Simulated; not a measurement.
A made-up structure of CH₅BOSi, closed shell:

```
9
angstrom
B -0.5776 -1.5887 1.0599
O 0.2661 0.8618 0.1875
C -0.1259 -0.4126 -0.1106
Si 0.6139 1.7595 -0.7596
H 1.0000 3.0467 -0.3010
H 0.5782 1.3850 -2.1289
H -0.1372 -0.6534 -1.1738
H -0.5828 -1.3863 2.1919
H -0.8895 -2.6294 0.6827
```

It is relaxed with PBE-D4/def2-SVP and then PBE0-D4/def2-TZVP. Atoms count as bonded within 1.22 times the sum of their covalent radii (H–H: 0.88 Å). The end point is not checked to be a true minimum.

Question: Does its bonding change? (Judge from chemistry; the calculation decides.)

Answer: By the calculation: No: no bond forms or breaks.

Where it ends: The first stage lowers the energy by 3.96 eV in 14 steps. It ends as CH₅BOSi ([BH2][CH][O][SiH2]):
B1  (-0.555, -1.501, 1.034)
O2  (0.272, 0.577, 0.036)
C3  (-0.182, -0.639, -0.145)
Si4  (1.043, 1.778, -0.786)
H5  (0.652, 3.012, -0.063)
H6  (0.593, 1.762, -2.210)
H7  (-0.264, -0.936, -1.193)
H8  (-0.363, -1.101, 2.144)
H9  (-1.052, -2.569, 0.832)
(Å)

Labels in which every atom is bracketed show which atoms are joined, not bond orders.

For scale, one of the runs: PBE0-D4/def2-TZVP relaxation, 160 basis functions, launched by `dft run in.yaml --threads 2 --pin off --events-out ev --progress --plain --max-ram 4352MiB`. The run took about 35 s on 2 CPU threads of an Arm Neoverse V1 (shared host).
